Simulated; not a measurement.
Calculated with an electronic-structure code (gas phase, PBE0-D4/def2-TZVP geometries, no zero-point term in ΔE). CBS: MP2 limit from def2 TZ/QZ plus the TZ coupled-cluster correction, frozen cores. This one scheme is used for every species. Functionals use def2-TZVPP. B3LYP here is the variant with VWN-RPA as its local correlation; programs differ in this. One conformer a species, not always the lowest.

`[SiH3]OB(Cl)Cl` + `O[SiH](Cl)CF` → `FCB(Cl)O[SiH3]` + `O[SiH](Cl)Cl`  (redistribution)

`[SiH3]OB(Cl)Cl`:

```xyz
8

Si   -0.084    1.213   -0.358
O     0.505   -0.347   -0.399
B     0.221   -1.445    0.300
Cl   -1.004   -1.427    1.569
Cl    1.069   -2.940   -0.032
H    -1.535    1.199   -0.658
H     0.660    1.949   -1.402
H     0.167    1.798    0.979
```

`O[SiH](Cl)CF`:

Z-matrix (Å, degrees):
```
Si
Cl 1 2.053
C 1 1.886 2 107.6
O 1 1.630 2 111.3 3 -120.8
H 1 1.476 2 108.5 3 121.3
F 3 1.394 1 108.6 2 -72.4
H 3 1.094 1 112.6 2 47.7
H 3 1.096 1 110.7 2 169.1
H 4 0.960 1 117.4 2 68.1
```

`FCB(Cl)O[SiH3]`:

Z-matrix (Å, degrees):
```
C
B 1 1.572
F 1 1.382 2 112.8
H 1 1.098 2 110.1 3 121.5
H 1 1.098 2 110.1 3 -121.5
O 2 1.332 1 122.8 3 -0.1
Cl 2 1.780 1 116.4 3 179.9
Si 6 1.666 2 133.8 1 -180.0
H 8 1.482 6 109.6 2 60.4
H 8 1.482 6 109.5 2 -60.9
H 8 1.479 6 105.9 2 179.8
```

`O[SiH](Cl)Cl`:

Cartesian coordinates in Å:
```
O 1.296 0.023 0.339
Si -0.204 -0.221 -0.223
Cl -0.885 1.410 -1.245
Cl -1.515 -0.578 1.301
H 1.460 0.748 0.946
H -0.153 -1.382 -1.118
```

```json
{"level": "B3LYP-D4", "ΔE (kcal/mol)": "-9.5"}
{"level": "ωB97M-V", "ΔE (kcal/mol)": "-9.8"}
{"level": "B3LYP", "ΔE (kcal/mol)": "-9.7"}
{"level": "SCS-MP2/def2-QZVPP", "ΔE (kcal/mol)": "-9.9"}
```

Q: What does CCSD(T)/CBS give? (Estimate.)

A: Computed: -10.0 kcal/mol. The listed levels differ from it by 0.5, 0.2, 0.3, 0.1 kcal/mol.

Largest T1 diagnostic among the species: 0.012.

In def2-TZVPP, CCSD(T) changes the Hartree–Fock value by +2.3 kcal/mol (the triples alone add +0.4 kcal/mol) and MP2 changes it by +2.2 kcal/mol. From PBE to PBE0 (25 % exact exchange), in def2-TZVPP and without D4, ΔE moves by −0.9 kcal/mol.

CCSD(T)/CBS has its own doubt, a few kJ/mol and more with outer-core shells, so smaller differences from it don't rank the levels.

Wall-clock times of runs on species here (6 to 11 atoms): PBE0-D4/def2-TZVPP single point (4 runs), 2.9 to 8.5 s each on 2 to 4 threads; B97M-V/def2-TZVPP single point (2 runs), 6.5 to 14 s each on 2 to 4 threads; wB97M-V/def2-TZVPP single point (4 runs), 11 to 14 s each on 2 to 4 threads; PBE0-D4/def2-TZVP relaxation (4 runs), 33 to 78 s each on 2 to 4 threads; PBE0-D4/def2-TZVP vibrational analysis, 1.7 min on 4 threads; CCSD(T)/def2-QZVPP single point, 1.9 min on one NVIDIA H100 GPU, with 2 threads. They ran on Arm Neoverse V1 or Arm Neoverse V2 (where recorded). Some hosts and some GPUs were shared with other jobs. The program was a development build.
